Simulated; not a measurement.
Ideal-gas functions of H$_{4}$NOPSi (`O[SiH]1NP1`) at 500 K and 1 bar, from a frequency run at PBE0-D4/def2-TZVP.

Molar mass 93.1 g/mol, point group C1 (symmetry number 1), electronic degeneracy 1, moments of inertia 44.686, 166.21, 179.298 u Å². Harmonic wavenumbers (cm⁻¹, unscaled): 188, 258, 302, 354, 491, 598, 661, 704, 797, 834, 893, 917, 982, 1059, 2260, 2281, 3654, 3908.

Use S(trans) = R[1.5 ln M + 2.5 ln T − 1.1517]; rotational temperatures θ = 24.2544 K / I; S(rot) = R[ln(√π/σ · √(T³/θAθBθC)) + 1.5]; for each mode x = 1.438777 ν̃/T, S = R[x/(eˣ − 1) − ln(1 − e⁻ˣ)] and H = RT x/(eˣ − 1); 1 cm⁻¹ = 0.0119627 kJ/mol; R = 8.31446 J/(mol·K).

**Question.** By hand: the entropy, in J/(mol·K).

**Answer.** Translation 176.1. Rotation: θ = 0.5428, 0.1459, 0.1353 K, giving 113.6. Vibration, mode by mode: 13.52, 10.98, 9.74, 8.51, 6.10, 4.76, 4.12, 3.73, 3.02, 2.78, 2.43, 2.30, 1.99, 1.67, 0.09, 0.09, 0.00, 0.00, in all 75.8. Electronic 0.0. Sum 365.5 J/(mol·K).

**Question.** By hand: H − E and G − E in kJ/mol, counted from the electronic energy.

**Answer.** Zero-point energy ½ × 21141 × 0.0119627 = 126.5; thermal vibration 22.3; translation, rotation and pV give 4 RT = 16.6. H − E = 165.4 kJ/mol, and G − E = 165.4 − 500 × 365.5/1000 = -17.3 kJ/mol.

Vibration gives 21 % of the entropy. The sum counts one conformer and one mirror image; others add a mixing term.

Wall-clock times of runs on this molecule (8 atoms): PBE0-D4/def2-TZVP relaxation, 43 s; PBE0-D4/def2-TZVP vibrational analysis, 1.8 min. They ran on 2 threads of Arm Neoverse V1. The hosts were shared with other jobs. The program was a development build.
